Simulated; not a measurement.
`N[SiH2]CCl` + BH₃ → `B[SiH2]CCl` + NH₃ at 298.15 K and 1 bar (formal exchange of groups at the Si–N bond).

Gas-phase electronic energies from the program, PBE0-D4/def2-TZVP geometries. CCSD(T)/CBS is the MP2 limit (def2-TZVPP, def2-QZVPP) plus CCSD(T) − MP2 in def2-TZVPP, frozen cores. This one scheme is used for every species. One conformer a species, not always the lowest. Close contacts that the SMILES don't draw, and that count in the energies: Cl···B 2.22 Å in `B[SiH2]CCl`.

| species | CCSD(T)/CBS energy (Eh) | H − E (kJ/mol) | S (J/(mol·K)) |
| --- | --- | --- | --- |
| `N[SiH2]CCl` | -845.25405 | 207.3 | 333.9 |
| BH₃ | -26.55200 | 78.7 | 188.3 |
| `B[SiH2]CCl` | -815.27148 | 192.7 | 324.0 |
| NH₃ | -56.50880 | 100.5 | 192.4 |

H − E and S are ideal-gas, rigid-rotor, harmonic terms from PBE0-D4/def2-TZVP, for one conformer and one mirror image of each species. 1 Eh = 2625.50 kJ/mol, R = 8.31446 J/(mol·K).

Task: By hand: ΔE, ΔH, ΔS and ΔG.

Result: ΔE = (-815.27148) + (-56.50880) − (-845.25405) − (-26.55200) = 0.02577 Eh = 67.7 kJ/mol. Δ(H − E) = 192.7 + 100.5 − 207.3 − 78.7 = 7.2, so ΔH = 74.9 kJ/mol. ΔS = 324.0 + 192.4 − 333.9 − 188.3 = -5.8 J/(mol·K). ΔG = 74.9 − 298.15 × (-5.8)/1000 = 76.6 kJ/mol.

Task: By hand: the equilibrium constant, and the temperature at which ΔG would vanish if ΔH and ΔS stayed fixed.

Result: log₁₀ K = −ΔG/(RT ln 10) = -13.4. ΔH and −TΔS have one sign here, so there is no such temperature.

The number of gas molecules stays the same, so ΔS is small and ΔH decides. A doubt of 5 kJ/mol in ΔE shifts log₁₀ K by 0.9 here. Other conformers and mirror images would add mixing entropy, several J/(mol·K) or more a flexible species. Modes under 60 cm⁻¹, often nearly free rotors, make the harmonic entropy too high. These are equilibria of isolated gas molecules and say nothing of rates. Largest T1 diagnostic: 0.011 (customary marks: 0.02 for closed shells, 0.045 for open ones).

ΔS is within the doubt of such terms, so its sign, and with it that verdict, could turn.

Wall-clock times of runs on species here (4 to 10 atoms): PBE0-D4/def2-TZVPP single point (4 runs), 0.45 to 4.1 s each; CCSD(T)/def2-QZVPP single point (2 runs), 4.6 to 10 s each; PBE0-D4/def2-TZVP relaxation (4 runs), 2 to 49 s each; MP2/def2-QZVPP single point (2 runs), 16 to 30 s each; CCSD(T)/def2-TZVPP single point (4 runs), 0.85 s to 1.9 min each; PBE0-D4/def2-TZVP vibrational analysis (4 runs), 3.5 s to 2.9 min each. They ran on 2 threads of various AMD EPYC, Arm Neoverse and Intel Xeon processors (where recorded). Some hosts were shared, so the times are rough. The program was a development build.
